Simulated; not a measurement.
Species: neutral flerovium. Configuration: [Rn] 5f14 6d10 7p4 (a chosen configuration; the ground configuration is not known). Calculated with a radial shooting solver on a logarithmic mesh with Libxc functionals: scalar-relativistic Kohn-Sham, SCAN, spin-polarised, spherical densities, finite nucleus; open shells are filled with parallel spins first (spin-orbit coupling, left out, can overturn this in heavy ions); meta-GGA in the generalised Kohn-Sham scheme; Fermi nuclear charge, rms radius 6.1 fm (estimated from 0.836 A^(1/3) + 0.57 fm).

Normalised radial functions P(r) = r R(r), r in bohr:

| r | 6d down | 7p up | 7p down |
|---|---|---|---|
| 0.002198 | 0.0003 | 0.0068 | 0.0065 |
| 0.003027 | 0.0006 | 0.0107 | 0.0102 |
| 0.004202 | 0.0014 | 0.0169 | 0.0162 |
| 0.005787 | 0.0031 | 0.0258 | 0.0247 |
| 0.007969 | 0.0067 | 0.0380 | 0.0364 |
| 0.01097 | 0.0145 | 0.0531 | 0.0508 |
| 0.01511 | 0.0301 | 0.0682 | 0.0652 |
| 0.02098 | 0.0602 | 0.0760 | 0.0727 |
| 0.02889 | 0.1092 | 0.0640 | 0.0611 |
| 0.03979 | 0.1760 | 0.0208 | 0.0198 |
| 0.05479 | 0.2362 | -0.0482 | -0.0461 |
| 0.07606 | 0.2265 | -0.1005 | -0.0961 |
| 0.1047 | 0.0759 | -0.0641 | -0.0613 |
| 0.1442 | -0.1864 | 0.0635 | 0.0607 |
| 0.1986 | -0.3299 | 0.1382 | 0.1321 |
| 0.2736 | -0.0965 | 0.0084 | 0.0080 |
| 0.3798 | 0.3662 | -0.1837 | -0.1757 |
| 0.523 | 0.4294 | -0.0919 | -0.0875 |
| 0.7202 | -0.1247 | 0.2118 | 0.2028 |
| 0.9918 | -0.7671 | 0.2817 | 0.2675 |
| 1.377 | -0.9347 | -0.0539 | -0.0521 |
| 1.896 | -0.6622 | -0.4645 | -0.4512 |
| 2.611 | -0.3081 | -0.6311 | -0.6134 |
| 3.596 | -0.0949 | -0.5339 | -0.5284 |
| 4.952 | -0.0188 | -0.2955 | -0.3183 |
| 6.874 | -0.0018 | -0.0993 | -0.1267 |
| 9.467 | -0.0001 | -0.0195 | -0.0319 |

6d down: eigenvalue -21.423 eV, 3 radial nodes at r = 0.116, 0.293, 0.681 bohr, <r> = 1.50 bohr, 90 % of the charge inside 2.22 bohr. 7p up: eigenvalue -5.572 eV, 5 radial nodes at r = 0.0441, 0.125, 0.277, 0.579, 1.32 bohr, <r> = 3.19 bohr, 90 % of the charge inside 4.73 bohr. 7p down: eigenvalue -4.016 eV, 5 radial nodes at r = 0.0441, 0.125, 0.277, 0.579, 1.32 bohr, <r> = 3.32 bohr, 90 % of the charge inside 5.02 bohr.

Empty levels of this run are not shown, since the potential may be unsettled where no density lies.

The run behind this needed 0.43 s (wall time) on one thread (processor not recorded).
